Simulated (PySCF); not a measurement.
Screening by computed properties: pick the candidate that meets the target.

All species are isolated and taken at one optimised geometry, non-relativistic unless stated; the electronic structure was computed with PySCF and density fitting.

The conformers computed, where there is a choice (atom-mapped SMILES and torsion angles):
- `[CH2:1]=[N:2][SiH2:3][C@@H:4]([CH3:5])[CH2:6][NH:7][CH3:8]`: C1–N2–Si3–C4 112°, N2–Si3–C4–C5 -90°, Si3–C4–C6–N7 64°, C4–C6–N7–C8 180°
- `[CH3:1][SiH2:2][N:3]([CH3:4])[Si@H:5]([CH3:6])[Cl:7]`: C1–Si2–N3–C4 -179°, Si2–N3–Si5–C6 -178°
- `[CH3:1][N:2]([CH3:3])[SiH2:4][CH2:5][SiH2:6][Cl:7]`: C1–N2–Si4–C5 167°, N2–Si4–C5–Si6 -170°, Si4–C5–Si6–Cl7 66°

The conformers of `C#C[C@@H]1[SiH2]C[SiH2][C@H](C)[SiH2]1` and `OC[C@@H]([SiH3])C[SiH2]C[SiH3]` aren't listed.

(1) Wanted: HOMO–LUMO gap between 6 eV and 8 eV (PBE0/pcSseg-1) and HOMO energy below -7.1 eV (PBE0/pcSseg-1), at GFN2-xTB geometries. Which candidate meets both?
A. `C[SiH2]N(C)[Si@H](C)Cl`
B. `CN(C)[SiH2]C[SiH2]Cl`
C. `[SiH2]1[C@H]([SiH2][C@@H](C)[SiH2]C1)C#C`
D. `OC[C@@H]([SiH3])C[SiH2]C[SiH3]`
E. `C=N[SiH2][C@@H](C)CNC`

## Answers

(1) C. Computed values:
```
                                 species  HOMO–LUMO gap  HOMO energy
                   C=N[SiH2][C@@H](C)CNC        5.31 eV     -6.17 eV
                    CN(C)[SiH2]C[SiH2]Cl        6.91 eV     -6.37 eV
[SiH2]1[C@H]([SiH2][C@@H](C)[SiH2]C1)C#C        7.70 eV     -7.26 eV
                  C[SiH2]N(C)[Si@H](C)Cl        7.85 eV     -6.98 eV
          OC[C@@H]([SiH3])C[SiH2]C[SiH3]        8.21 eV     -7.80 eV
```

Run times: 5 timed runs behind this (PBE0/pcSseg-1 NMR shielding; inputs of 19 to 24 atoms) took 35 s to 1.9 min of wall time each (median 39 s), on one thread of Arm Neoverse N1 or Arm Neoverse V2. The hosts were shared, so the times are rough.
